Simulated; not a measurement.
Born–Oppenheimer molecular dynamics of CH2BFO (6 atoms, charge 0, multiplicity 1). It starts at the highest image of a converged band. Of that band: The profile has 2 maxima (images 2, 5) with wells between them (image 3): this band takes more than one step, which may be the mechanism or a detour left from its start path. Neighbouring images differ by up to 1.7 eV, so the band resolves the path poorly. A vibrational analysis at the climbing image gives one clearly imaginary mode, 1588i cm⁻¹: a first-order saddle point.

Level of theory: RKS B3LYP-D4/def2-SVPD.

- ensemble: NVE (velocity Verlet)
- time step: 0.5 fs
- steps asked: 200
- starting velocities drawn for: 300 K
- seed: 4054

First frame:

```xyz
6
Properties=species:S:1:pos:R:3
F -1.716 0.032 -0.732
C -0.583 -0.591 -0.475
B 0.295 0.034 0.697
O 1.116 0.446 -0.279
H 0.627 -0.244 -1.122
H 0.304 0.259 1.865
```

How far do the bonds stretch over the last three quarters of this one trajectory? (Pairs bonded in most of those frames.)


```csv
bond,mean (Å),spread (Å),shortest,longest
F1–C2,1.392,0.113,1.20,1.57
C2–B3,1.583,0.142,1.41,1.87
C2–H5,1.134,0.099,0.96,1.28
B3–O4,1.341,0.092,1.17,1.55
B3–H6,1.200,0.028,1.14,1.27
```

Mean temperature of the second half: 2793 K. The conserved energy stayed within 1.2 meV per atom of its start (net change -0.22 meV per atom), so the integration is sound. The kinetic energy rose, since the run started high on the potential surface and went downhill. A run of 0.1 ps of so small a system gives no equilibrium averages. The orbitals stay closed-shell, which can raise the energy where a bond breaks towards radicals; this wasn't checked here.

The run took 3.7 min on 2 threads of Intel(R) Xeon(R) Platinum 8488C (Sapphire Rapids), with other jobs on the host, peak memory 0.19 GiB.
